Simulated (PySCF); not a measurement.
Isomers C7H10:

A. `C=CC(C=C)C=C`
B. SMILES C/C=C1\C(=C)CC1
C. SMILES C=C1C=C1CCC
D. SMILES C(=C\C(C=C)=C)/C

Spectrum 1. ¹H NMR (300 MHz, computed): δ 7.63 (qd, J = 2.9, 1.6 Hz, 1H), 3.79 (d, J = 1.6 Hz, 1H), 3.74 (d, J = 3.2 Hz, 1H), 2.32 (td, J = 7.9, 2.8 Hz, 2H), 1.63 (sext, J = 8.2 Hz, 2H), 1.11 (t, J = 8.3 Hz, 3H). ¹³C{¹H} NMR (computed): δ 153.9 (C), 131.3 (CH), 127.7 (C), 61.8 (CH2), 30.5 (CH2), 22.3 (CH2), 15.7 (CH3).

Spectrum 2. ¹H NMR (300 MHz, computed): δ 5.86 (m, 3H), 5.38 (m, 3H), 5.37 (m, 3H), 3.19 (q of sept, J = 8.3, 1.4 Hz, 1H). ¹³C{¹H} NMR (computed): δ 148.8 (CH), 123.2 (CH2), 58.4 (CH).

Spectrum 3. ¹H NMR (300 MHz, computed): δ 5.53 (m, 1H), 5.41 (m, 1H), 5.19 (m, 1H), 2.51 (m, 2H), 2.51 (m, 2H), 1.91 (m, 3H). ¹³C{¹H} NMR (computed): δ 156.8 (C), 146.2 (C), 130.1 (CH), 114.5 (CH2), 28.9 (CH2), 28.3 (CH2), 17.4 (CH3).

Spectrum 4. ¹H NMR (300 MHz, computed): δ 6.44 (ddt, J = 19.4, 12.8, 1.1 Hz, 1H), 6.32 (m, 1H), 6.16 (m, 1H), 5.76 (dd, J = 19.4, 2.0 Hz, 1H), 5.49 (dtd, J = 12.8, 1.7, 1.0 Hz, 1H), 5.23 (sept, J = 1.3 Hz, 1H), 5.19 (d of sext, J = 1.9, 1.1 Hz, 1H), 1.91 (m, 3H). ¹³C{¹H} NMR (computed): δ 151.0 (C), 145.1 (CH), 137.9 (CH), 137.2 (CH), 124.9 (CH2), 124.7 (CH2), 21.9 (CH3).

Fast rotation and ring inversion assumed for equivalent nuclei, no solvent, non-relativistic Hamiltonian, one computed conformer. Geometry from PBE0-D3(BJ)/def2-SVP; NMR shieldings at PBE0/pcSseg-1/GIAO; B3LYP/pcJ-1 coupling constants (spin–dipole term left out of most H,H and C,H couplings); PySCF.

Referencing at the same level of theory: ¹H (31.27 ppm), ¹³C (184.41 ppm) vs TMS. Multiplet labels drop J under 1 Hz and among equivalent protons, and merge close values. Unscaled 3J(H,H) run several per cent high. Vicinal couplings that depend on rotamer populations or ring flexing (ring, CH–CH, X–H and H–F types) are those of the one conformer. Shifts are as computed. Against solution values, carbons near 30 ppm lie about +2 ppm off and those near 130 ppm about +5 ppm. Of 1211 compounds with measured shifts, 218 miss one by over three times the rms of a fit or turn the order of signals round; such compounds aren't used in these exercises. Across acyclic CH2–CH2 and CH–CH2 bonds, 3J(H,H) assumes equally populated rotamers.

**Question.** Match each spectrum to its structure.

**Answer.** 1–C, 2–A, 3–B, 4–D.

- Spectrum 1 (C): 7 ¹³C signals; δC 153.9 is a fully substituted alkene carbon; δC 131.3 is an alkene CH.
- Spectrum 2 (A): 3 ¹³C signals; δC 148.8 is an alkene CH; δC 123.2 is a terminal =CH2 carbon.
- Spectrum 3 (B): 7 ¹³C signals; δC 156.8 is a fully substituted alkene carbon; δC 146.2 is a fully substituted alkene carbon.
- Spectrum 4 (D): 7 ¹³C signals; δC 151.0 is a fully substituted alkene carbon; δC 145.1 is an alkene CH.

Wall-clock times with 17 atoms in the input: PBE0/pcSseg-1 NMR shielding (4 runs), 19 to 26 s each; B3LYP/pcJ-1 indirect spin-spin coupling (4 runs), 72 to 86 s each. They ran on one thread (processor not recorded). Each time covers all that its run computed.
